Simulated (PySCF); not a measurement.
C4H10In (SMILES C[CH2][In][CH2]C), doublet, at a GFN2-xTB geometry (such geometries of metal compounds can be far from the true shape) (the spin is typed, not shown lowest) (all electrons, no relativity); B3LYP/STO-3G run with PySCF.

This input is right and runs as meant.

Input for PySCF:
```python
from pyscf import gto, scf, dft

mol = gto.M(
    atom='''
In    0.52255082    0.11091274    0.09546448
C    -0.95838512   -0.71695823    1.86304033
C    -0.70962100   -2.19533506    2.09301009
H    -1.96947651   -0.54010065    1.48625371
H    -0.81678652   -0.14472989    2.78228406
H     0.30234153   -2.36652019    2.46531725
H    -0.83238832   -2.75924332    1.16515931
H    -1.40770894   -2.61020520    2.82733321
C    -0.32756829    0.44693269   -2.17777208
C    -0.86797167    1.85804339   -2.30665015
H    -1.12384716   -0.29317635   -2.29476362
H     0.45050344    0.25202494   -2.91862042
H    -0.06947519    2.59339005   -2.18885308
H    -1.62751592    2.05432304   -1.54594336
H    -1.32935978    2.02341681   -3.28569579
''',
    basis='sto-3g',
    spin=1,
    verbose=5,
)

mf = dft.UKS(mol)
mf.xc = 'b3lyp'
mf.kernel()
```

It converges to -5841.33074 Eh.

Edit:
```diff
-H    -0.81678652   -0.14472989    2.78228406
+Hh    -0.81678652   -0.14472989    2.78228406
```

Predict the outcome of the edited job.

The element symbol of atom 5 was typed as Hh. The program stops before any SCF cycle: `RuntimeError: Unsupported atom symbol HH`.

Edit:
```diff
 ''',
-    basis='sto-3g',
+    basis='6-311g**',
     spin=1,
```

What does the program do after this edit?

6-311G** has no functions for one of the elements. The program stops before any SCF cycle: `pyscf.lib.exceptions.BasisNotFoundError: Basis set not found for In in 6-311g**`.

Edit:
```diff
-H    -0.81678652   -0.14472989    2.78228406
+H    -0,81678652   -0.14472989    2.78228406
```

What happens when this is run?

A coordinate of atom 5 has a decimal comma. PySCF takes the comma as a separator and raises no error, so 81678652 is read as the y coordinate in Å and this hydrogen is placed far away from the rest of the molecule. On that broken geometry the run doesn't converge: `SCF not converged.`.

Edit:
```diff
 mf = dft.UKS(mol)
-mf.xc = 'b3lyp'
+mf.xc = 'bl3yp'
 mf.kernel()
```

What happens when this is run?

The functional is misspelt as bl3yp. The program stops before any SCF cycle: `KeyError: "LibXCFunctional: name 'BL3YP' not found."`.
